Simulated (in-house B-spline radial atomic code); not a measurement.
The outermost shell (largest non-relativistic mean radius) with and without relativity; Dirac values are averaged over j. Computed with a radial B-spline atomic code at the basis-set limit: non-relativistic Hartree-Fock and Dirac-Hartree-Fock, averages of the configuration (point nuclei without relativity, finite nuclei with it).

| ion | configuration | outermost shell | radius non-relativistic (bohr) | radius Dirac (bohr) | radius change (%) | level non-relativistic (eV) | level Dirac (eV) | spin-orbit splitting (eV) |
| --- | --- | --- | --- | --- | --- | --- | --- | --- |
| Mn6+ | [Ar] 3d1 | 3d | 0.85446 | 0.85657 | 0.24722 | -119.760 | -119.3 | 0.1792 |
| Tc6+ | [Kr] 4d1 | 4d | 1.3187 | 1.3268 | 0.6097 | -88.965 | -88.151 | 0.42471 |
| Re6+ | [Xe] 4f14 5d1 | 5d | 1.467 | 1.4814 | 0.98382 | -82.794 | -81.164 | 1.3114 |
| Bh6+ | [Rn] 5f14 6d1 | 6d | 1.6713 | 1.7019 | 1.8333 | -75.660 | -72.844 | 2.3388 |

Run times: 8 timed runs behind this needed 0.07 to 1.9 s of wall time each (median 0.7 s), on one thread (processor not recorded).
